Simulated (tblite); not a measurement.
Problem. What does the GFN2-xTB structure of `O=C(O)c1c[c]sc1` [radical] look like in three dimensions? (Doublet state.)

Solution. 
```
atom  x, y, z in Å
O1     1.9141   -0.7413   -1.0007
C2     1.2868   -0.0010   -0.2836
O3     1.8503    1.0115    0.3876
C4    -0.1568   -0.1145   -0.0576
C5    -0.9195    0.7567    0.7905
C6    -2.2025    0.3808    0.7758
S7    -2.5704   -0.9702   -0.2020
C8    -0.9227   -1.0858   -0.6517
H9     2.8018    1.0415    0.2026
H10   -0.4923    1.5740    1.3369
H11   -0.5834   -1.8489   -1.3238
```

Any rigid rotation of these coordinates is as good. Atoms count from 1 in this order. The C–O distances run from 1.207 Å (O1=C2, drawn double) to 1.339 Å (C2–O3, drawn single), a spread of 0.132 Å. The C–C distances run from 1.337 Å (C5–C6, aromatic) to 1.466 Å (C2–C4, drawn single), a spread of 0.129 Å. C2 (carbon bonded to C and 2 O) is planar (angles 123.8°, 122.9° and 113.3°, sum 360.0°, 0.00 Å off the plane of its three neighbours). O3 (oxygen bonded to C and H) is bent (angle 109.9°).

Bonds between heavy atoms (Å): O1=C2 1.207, C2–O3 1.339, C2–C4 1.466, C4–C5 1.435, C5–C6 1.337, C6–S7 1.708, S7–C8 1.712, C4–C8 1.372.

Structure optimised with GFN2-xTB, isolated species. This method treats the open shell by occupation alone, without spin polarisation.

Point group: Cs (every atom within 0.08 Å of its image). Its GFN2-xTB frequencies are all real (lowest 64 cm⁻¹). Torsions: O1–C2–O3–H 0°, O1–C2–C4–C5 180°.

One conformer stands for the species.

These are computed values.

Wall times with 11 atoms in the input: GFN2-xTB geometry optimisation, 0.12 s; GFN2-xTB harmonic vibrations run, 0.24 s. They ran on one thread of Arm Neoverse V2. The times give a sense of scale, and aren't a controlled comparison. The hosts were shared with other jobs.
